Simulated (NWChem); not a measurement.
```tsv
	SMILES	formula	geometry optimised at
A	CC[SiH3]	C2H8Si	PBE-D3(BJ)/def2-SVP
B	FC=C=CCCl	C4H4ClF	PBE0/def2-SVP
C	C=C=CCCl	C4H5Cl	B3LYP/6-31G* (spherical d)
D	F[Si]S	SiHSF, singlet	PBE-D3(BJ)/def2-SVP
```

### Question
Rank by dipole moment, lowest first, as NWChem gives it at MN15-L/def2-SVP. Flexible species stand in one conformer each, which need not be the lowest.

### Answer
B (0.36 D), A (0.96 D), D (1.76 D), C (2.25 D)
